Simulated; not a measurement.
# Nudged elastic band run: BrF₄H₃OW

The input (input.yaml):

```yaml
crystal:
  periodic: [false, false, false]
  atoms:
    - { symbol: W, position_ang: [-0.397237, -0.373833, -0.455215] }
    - { symbol: H, position_ang: [-1.190168, -0.068533, 1.006245] }
    - { symbol: O, position_ang: [1.164396, 0.094151, 0.299651] }
    - { symbol: H, position_ang: [1.876486, 0.289586, 0.89829] }
    - { symbol: F, position_ang: [-0.872817, 1.400415, -0.678124] }
    - { symbol: F, position_ang: [-2.099019, -0.990253, -0.833287] }
    - { symbol: F, position_ang: [-0.020906, -2.126412, -0.042195] }
    - { symbol: F, position_ang: [-0.122017, -0.3412, -2.309756] }
    - { symbol: Br, position_ang: [3.572301, 1.274699, 2.674912] }
    - { symbol: H, position_ang: [3.038581, 2.57968, 2.673778] }
basis:
  gaussian: { orbitals: def2-SVP }
hamiltonian:
  xc: hf
neb:
  order_check: false
  images: 7
  f_tol: 0.05
  max_iterations: 60
  final_atoms:
    - { symbol: W, position_ang: [0.50471506, 0.16314888, -0.53651101] }
    - { symbol: H, position_ang: [-0.699364, 0.34576861, 3.85673096] }
    - { symbol: O, position_ang: [1.89419271, -0.72613453, -1.24731093] }
    - { symbol: H, position_ang: [2.66788484, -1.14806337, -1.59146242] }
    - { symbol: F, position_ang: [0.34602508, 1.23602252, -2.01718024] }
    - { symbol: F, position_ang: [-0.91579682, 1.07354837, 0.19124016] }
    - { symbol: F, position_ang: [0.48355454, -0.9173952, 0.94779749] }
    - { symbol: F, position_ang: [-0.73193908, -0.9700625, -1.30088138] }
    - { symbol: Br, position_ang: [1.99476705, 1.79002716, 0.57608296] }
    - { symbol: H, position_ang: [-0.59443939, 0.89144008, 4.35579341] }
  initial_path:
    images:
      - { positions_ang: [[-0.397237, -0.373833, -0.455215], [-1.190168, -0.068533, 1.006245], [1.164396, 0.094151, 0.299651], [1.876486, 0.289586, 0.89829], [-0.872817, 1.400415, -0.678124], [-2.099019, -0.990253, -0.833287], [-0.020906, -2.126412, -0.042195], [-0.122017, -0.3412, -2.309756], [3.572301, 1.274699, 2.674912], [3.038581, 2.57968, 2.673778]] }
      - { positions_ang: [[-0.28645414, -0.28789987, -0.35293941], [-0.95601191, 0.00633254, 1.25103724], [1.36433275, 0.05400847, 0.28506208], [1.97362469, -0.03764733, 0.7707211], [-0.62600135, 1.50151245, -0.5765366], [-2.02010506, -0.74155644, -0.70501206], [-0.02134369, -2.06106045, 0.01324103], [-0.01313571, -0.32174697, -2.19774905], [3.14241041, 1.45539431, 2.22664016], [2.39228401, 2.17096328, 2.51983453]] }
      - { positions_ang: [[-0.17567129, -0.20196675, -0.25066383], [-0.72185583, 0.08119808, 1.49582948], [1.5642695, 0.01386594, 0.27047315], [2.07076339, -0.36488065, 0.64315221], [-0.37918569, 1.60260991, -0.47494921], [-1.94119112, -0.49285988, -0.57673712], [-0.02178138, -1.9957089, 0.06867706], [0.09574558, -0.30229394, -2.08574211], [2.71251983, 1.63608962, 1.77836831], [1.74598701, 1.76224657, 2.36589107]] }
      - { positions_ang: [[-0.06488843, -0.11603362, -0.14838824], [-0.48769974, 0.15606363, 1.74062172], [1.76420625, -0.02627659, 0.25588423], [2.16790208, -0.69211398, 0.51558331], [-0.13237004, 1.70370736, -0.37336181], [-1.86227718, -0.24416332, -0.44846219], [-0.02221907, -1.93035735, 0.12411308], [0.20462688, -0.2828409, -1.97373516], [2.28262924, 1.81678492, 1.33009647], [1.09969002, 1.35352985, 2.2119476]] }
      - { positions_ang: [[0.04589442, -0.03010049, -0.04611265], [-0.25354366, 0.23092917, 1.98541395], [1.96414301, -0.06641911, 0.2412953], [2.26504078, -1.01934731, 0.38801441], [0.11444561, 1.80480482, -0.27177441], [-1.78336325, 0.00453324, -0.32018725], [-0.02265676, -1.86500581, 0.17954911], [0.31350817, -0.26338787, -1.86172822], [1.85273865, 1.99748023, 0.88182462], [0.45339303, 0.94481313, 2.05800413]] }
      - { positions_ang: [[0.16059958, 0.01821185, -0.16871224], [-0.36499874, 0.25963903, 2.45324321], [1.94665543, -0.23134797, -0.13085625], [2.36575179, -1.05152633, -0.10685479], [0.17234048, 1.66260924, -0.70812587], [-1.56647164, 0.27178703, -0.1923304], [0.10389606, -1.62810315, 0.3716112], [0.05214636, -0.44005653, -1.72151651], [1.88824575, 1.94561696, 0.80538921], [0.19143492, 0.93146987, 2.63245145]] }
      - { positions_ang: [[0.27530474, 0.06652419, -0.29131183], [-0.47645383, 0.28834889, 2.92107246], [1.92916786, -0.39627682, -0.50300781], [2.46646281, -1.08370534, -0.601724], [0.23023535, 1.52041367, -1.14447733], [-1.34958003, 0.53904081, -0.06447354], [0.23044889, -1.3912005, 0.5636733], [-0.20921546, -0.61672519, -1.5813048], [1.92375285, 1.89375369, 0.72895379], [-0.07052318, 0.9181266, 3.20689877]] }
      - { positions_ang: [[0.3900099, 0.11483654, -0.41391142], [-0.58790892, 0.31705875, 3.38890171], [1.91168028, -0.56120568, -0.87515937], [2.56717382, -1.11588436, -1.09659321], [0.28813021, 1.37821809, -1.58082879], [-1.13268842, 0.80629459, 0.06338331], [0.35700172, -1.15429785, 0.75573539], [-0.47057727, -0.79339384, -1.44109309], [1.95925995, 1.84189042, 0.65251838], [-0.33248129, 0.90478334, 3.78134609]] }
      - { positions_ang: [[0.50471506, 0.16314888, -0.53651101], [-0.699364, 0.34576861, 3.85673096], [1.89419271, -0.72613453, -1.24731093], [2.66788484, -1.14806337, -1.59146242], [0.34602508, 1.23602252, -2.01718024], [-0.91579682, 1.07354837, 0.19124016], [0.48355454, -0.9173952, 0.94779749], [-0.73193908, -0.9700625, -1.30088138], [1.99476705, 1.79002716, 0.57608296], [-0.59443939, 0.89144008, 4.35579341]] }
```

Run as:

```bash
$ dft run input.yaml --threads 4 --pin off --max-ram 5120MiB --backend cpu --events-out ev --progress --plain --runs-dir out
```

Output, in part (warnings, iteration lines, the closing report on the highest movable image, with atoms numbered from 0):

```
NEB end point (image 0): max|allowed force component| = 1.369e-2 eV/Å (the criterion of neb.relax_end_points is 1.000e-2)
NEB end point (image 8): max|allowed force component| = 4.893e-3 eV/Å (the criterion of neb.relax_end_points is 1.000e-2)
NEB iter   1: max|band force component| = 2.207e1 eV/Å  barrier→ = 8.6783 eV  barrier← = 9.1348 eV  Δτ_max = 0.2000 Å  (754 SCF iters)
NEB iter   2: max|band force component| = 4.831e0 eV/Å  barrier→ = 5.2111 eV  barrier← = 5.6677 eV  Δτ_max = 0.2000 Å  (361 SCF iters)
NEB iter   3: max|band force component| = 2.472e0 eV/Å  barrier→ = 3.3498 eV  barrier← = 3.8063 eV  Δτ_max = 0.2000 Å  (324 SCF iters)
NEB iter   4: max|band force component| = 2.169e0 eV/Å  barrier→ = 2.4945 eV  barrier← = 2.9510 eV  Δτ_max = 0.1948 Å  (327 SCF iters)
NEB iter   5: max|band force component| = 4.561e0 eV/Å  barrier→ = 2.2993 eV  barrier← = 2.7559 eV  Δτ_max = 0.1013 Å  (314 SCF iters)
NEB iter   6: max|band force component| = 1.163e0 eV/Å  barrier→ = 2.3701 eV  barrier← = 2.8266 eV  Δτ_max = 0.1648 Å  (313 SCF iters)
NEB iter   7: max|band force component| = 6.564e-1 eV/Å  barrier→ = 2.6810 eV  barrier← = 3.1375 eV  Δτ_max = 0.2000 Å  (312 SCF iters)
NEB iter   8: max|band force component| = 2.568e0 eV/Å  barrier→ = 2.7001 eV  barrier← = 3.1566 eV  Δτ_max = 0.1001 Å  (319 SCF iters)
NEB iter   9: max|band force component| = 7.562e-1 eV/Å  barrier→ = 2.5956 eV  barrier← = 3.0521 eV  Δτ_max = 0.1991 Å  (312 SCF iters)
NEB iter  10: max|band force component| = 1.131e0 eV/Å  barrier→ = 2.5136 eV  barrier← = 2.9701 eV  Δτ_max = 0.1010 Å  (316 SCF iters)
NEB iter  11: max|band force component| = 1.403e0 eV/Å  barrier→ = 2.3834 eV  barrier← = 2.8399 eV  Δτ_max = 0.0505 Å  (308 SCF iters)
NEB iter  12: max|band force component| = 8.995e-1 eV/Å  barrier→ = 2.2978 eV  barrier← = 2.7543 eV  Δτ_max = 0.0502 Å  (309 SCF iters)
NEB iter  13: max|band force component| = 8.496e-1 eV/Å  barrier→ = 2.1586 eV  barrier← = 2.6151 eV  Δτ_max = 0.1003 Å  (312 SCF iters)
NEB iter  14: max|band force component| = 6.649e-1 eV/Å  barrier→ = 1.8331 eV  barrier← = 2.2896 eV  Δτ_max = 0.1003 Å  (313 SCF iters)
NEB iter  15: max|band force component| = 5.913e-1 eV/Å  barrier→ = 1.5413 eV  barrier← = 1.9978 eV  Δτ_max = 0.1025 Å  (314 SCF iters)
NEB iter  16: max|band force component| = 1.005e0 eV/Å  barrier→ = 1.2922 eV  barrier← = 1.7487 eV  Δτ_max = 0.0503 Å  (315 SCF iters)
NEB iter  17: max|band force component| = 5.902e-1 eV/Å  barrier→ = 1.2731 eV  barrier← = 1.7296 eV  CI = image 5  Δτ_max = 0.1021 Å  (316 SCF iters)
NEB iter  18: max|band force component| = 8.459e-1 eV/Å  barrier→ = 1.3296 eV  barrier← = 1.7861 eV  CI = image 5  Δτ_max = 0.1018 Å  (310 SCF iters)
NEB iter  19: max|band force component| = 9.171e-1 eV/Å  barrier→ = 1.3570 eV  barrier← = 1.8135 eV  CI = image 5  Δτ_max = 0.2000 Å  (312 SCF iters)
NEB iter  20: max|band force component| = 1.070e0 eV/Å  barrier→ = 1.4678 eV  barrier← = 1.9243 eV  CI = image 5  Δτ_max = 0.2000 Å  (308 SCF iters)
NEB iter  21: max|band force component| = 9.570e-1 eV/Å  barrier→ = 1.8200 eV  barrier← = 2.2766 eV  CI = image 5  Δτ_max = 0.2000 Å  (311 SCF iters)
NEB iter  22: max|band force component| = 1.405e0 eV/Å  barrier→ = 1.9718 eV  barrier← = 2.4283 eV  CI = image 5  Δτ_max = 0.0999 Å  (316 SCF iters)
NEB iter  23: max|band force component| = 5.599e-1 eV/Å  barrier→ = 1.8454 eV  barrier← = 2.3019 eV  CI = image 5  Δτ_max = 0.0843 Å  (314 SCF iters)
NEB iter  24: max|band force component| = 2.469e-1 eV/Å  barrier→ = 1.7999 eV  barrier← = 2.2564 eV  CI = image 5  Δτ_max = 0.1990 Å  (307 SCF iters)
NEB iter  25: max|band force component| = 2.284e-1 eV/Å  barrier→ = 1.7755 eV  barrier← = 2.2320 eV  CI = image 5  Δτ_max = 0.0947 Å  (312 SCF iters)
NEB iter  26: max|band force component| = 2.910e-1 eV/Å  barrier→ = 1.7324 eV  barrier← = 2.1889 eV  CI = image 5  Δτ_max = 0.0477 Å  (314 SCF iters)
NEB iter  27: max|band force component| = 3.016e-1 eV/Å  barrier→ = 1.7191 eV  barrier← = 2.1756 eV  CI = image 5  Δτ_max = 0.0238 Å  (314 SCF iters)
NEB iter  28: max|band force component| = 3.152e-1 eV/Å  barrier→ = 1.7135 eV  barrier← = 2.1700 eV  CI = image 5  Δτ_max = 0.0480 Å  (317 SCF iters)
NEB iter  29: max|band force component| = 2.414e-1 eV/Å  barrier→ = 1.6973 eV  barrier← = 2.1538 eV  CI = image 5  Δτ_max = 0.0949 Å  (313 SCF iters)
NEB iter  30: max|band force component| = 2.105e-1 eV/Å  barrier→ = 1.6711 eV  barrier← = 2.1276 eV  CI = image 5  Δτ_max = 0.1838 Å  (314 SCF iters)
NEB iter  31: max|band force component| = 3.800e-1 eV/Å  barrier→ = 1.6552 eV  barrier← = 2.1117 eV  CI = image 5  Δτ_max = 0.0954 Å  (315 SCF iters)
NEB iter  32: max|band force component| = 9.431e-2 eV/Å  barrier→ = 1.6501 eV  barrier← = 2.1066 eV  CI = image 5  Δτ_max = 0.0859 Å  (313 SCF iters)
NEB iter  33: max|band force component| = 7.284e-2 eV/Å  barrier→ = 1.6495 eV  barrier← = 2.1060 eV  CI = image 5  Δτ_max = 0.0547 Å  (312 SCF iters)
NEB iter  34: max|band force component| = 8.007e-2 eV/Å  barrier→ = 1.6495 eV  barrier← = 2.1060 eV  CI = image 5  Δτ_max = 0.0276 Å  (315 SCF iters)
NEB iter  35: max|band force component| = 6.731e-2 eV/Å  barrier→ = 1.6494 eV  barrier← = 2.1059 eV  CI = image 5  Δτ_max = 0.0276 Å  (318 SCF iters)
NEB iter  36: max|band force component| = 5.333e-2 eV/Å  barrier→ = 1.6493 eV  barrier← = 2.1058 eV  CI = image 5  Δτ_max = 0.0276 Å  (316 SCF iters)
NEB iter  37: max|band force component| = 3.623e-2 eV/Å  barrier→ = 1.6492 eV  barrier← = 2.1057 eV  CI = image 5  Δτ_max = 0.0000 Å  (802 SCF iters)
Total energy: -84696.27260179 eV, -3112.5306089203 hartree
Atom 0 at     0.154440     0.025051    -0.052589 Å, force     0.001646    -0.002673    -0.000965 eV/Å
Atom 1 at    -0.526042     0.838345     1.408092 Å, force     0.000647    -0.001901    -0.001953 eV/Å
Atom 2 at     1.805585    -0.532652    -0.649923 Å, force     0.003703     0.006450     0.007678 eV/Å
Atom 3 at     2.594942    -0.662295    -0.136312 Å, force     0.000405    -0.001224    -0.006786 eV/Å
Atom 4 at     0.129700     1.794800    -0.513184 Å, force     0.001305    -0.002702    -0.000688 eV/Å
Atom 5 at    -1.629101    -0.494838     0.133208 Å, force    -0.007228     0.002420     0.001618 eV/Å
Atom 6 at     0.367800    -1.277590     1.246556 Å, force    -0.001891     0.002899    -0.005873 eV/Å
Atom 7 at    -0.325894    -0.332646    -1.785326 Å, force    -0.001255    -0.004651     0.002217 eV/Å
Atom 8 at     2.023017     1.286110     1.835809 Å, force     0.003406     0.001708     0.005021 eV/Å
Atom 9 at     0.355152     1.094014     1.747967 Å, force    -0.000738    -0.000325    -0.000270 eV/Å
Dipole moment:     0.376611     0.072189     0.263188 e Å
```

The run converged. Neighbouring images differ by up to 1.5 eV, so the band resolves the path poorly. A vibrational analysis at the climbing image gives one clearly imaginary mode, 1057i cm⁻¹: a first-order saddle point. The orbitals stay closed-shell, which can raise the energy where a bond breaks towards radicals; this wasn't checked here.

Final band (atoms are numbered from 1 in the order of the input):

```
image  path coordinate (Å)  energy (kcal/mol)  W1–H2 (Å)  Br9–H10 (Å)  W1–Br9 (Å)
    0                 0.00                0.0       1.69         1.41        5.32
    1                 1.62                0.1       1.69         1.41        5.04
    2                 3.25                0.2       1.69         1.41        4.56
    3                 4.87                1.4       1.69         1.41        4.66
    4                 6.49                6.2       1.67         1.41        4.10
    5                 8.12               38.0       1.81         1.68        2.94
    6                10.26                4.5       3.23         2.64        2.51
    7                12.40              -10.5       4.21         3.97        2.47
    8                14.54              -10.5       4.56         4.67        2.47
```

The run took 11 min on 4 threads of Arm Neoverse V1, with other jobs on the host, peak memory 0.56 GiB.
